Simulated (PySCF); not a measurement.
A species of formula C3H10N2Si2 has this rotational fingerprint, computed with CAM-B3LYP/def2-SVPD in PySCF (dipole) on a GFN2-xTB geometry, gas phase:

* Rotational constants: A = 3029, B = 867.5, C = 810.2 MHz
* Dipole components: |μa| = 1.76 D, |μb| = 3.09 D, |μc| = 0.11 D
* Inertial defect: -125.62 u·Å²
* κ: -0.95

**Question.** Which candidate fits, each taken in the one conformer that was computed?
A. `[CH2:1]=[C:2]([CH3:3])[SiH:4]1[NH:5][SiH2:6][NH:7]1` with C1–C2–Si4–N5 -130°
B. `[N:1]#[C:2][SiH2:3][CH2:4][CH2:5][NH:6][SiH3:7]` with C2–Si3–C4–C5 46°, Si3–C4–C5–N6 56°, C4–C5–N6–Si7 73°

**Answer.** B. It is N#C[SiH2]CCN[SiH3], a near-prolate asymmetric top, point group C1. The candidates at the same level (rigid rotor, commonest isotopes):

```tsv
SMILES	A (MHz)	B (MHz)	C (MHz)	μa (D)	μb (D)	μc (D)	Δ (u·Å²)	point group	rotor
N#C[SiH2]CCN[SiH3]	3029	867.5	810.2	1.76	3.09	0.11	-125.62	C1	near-prolate asymmetric top
C=C(C)[SiH]1N[SiH2]N1	3954	1130	1055	0.19	0.24	0.01	-96.03	near Cs	near-prolate asymmetric top
```

`C=C(C)[SiH]1N[SiH2]N1` has A 31 % too high. No structure here is proved a minimum.

Two timed runs behind this (TDDFT CAM-B3LYP/def2-SVPD; inputs of 17 atoms) needed 63 s of wall time each, on one thread of Arm Neoverse V2 or Intel Xeon. The hosts were shared with other jobs.
